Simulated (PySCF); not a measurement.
Precursor series Zn N(CH3)2-Br. Isolated molecules, 0 K electronic values unless said otherwise. One relaxed conformer stands for each flexible species; it need not be the lowest.

The charge on the central atom (meta-Löwdin) from two functionals at the same geometries (TPSS-D3(BJ)/def2-SVP), both in PySCF: PBE-D3(BJ)/def2-TZVP and B3LYP-D3(BJ)/def2-TZVP. B3LYP has the VWN-RPA correlation part, as in Gaussian. 

```csv
species,B3LYP-D3(BJ)/def2-TZVP (e)
0 of 2 N(CH3)2 replaced by Br,1.12
1 of 2 N(CH3)2 replaced by Br,1.14
2 of 2 N(CH3)2 replaced by Br,1.17
```

### Question
What does PBE-D3(BJ)/def2-TZVP give for each?

### Answer

- 0 of 2 N(CH3)2 replaced by Br: 1.07
- 1 of 2 N(CH3)2 replaced by Br: 1.10
- 2 of 2 N(CH3)2 replaced by Br: 1.13
Over these rows, drawn at random from the members with no instability flagged (it was tested for open shells, ions and some series alone), PBE minus B3LYP-D3(BJ): mean -0.04 e, from -0.05 e to -0.04 e.
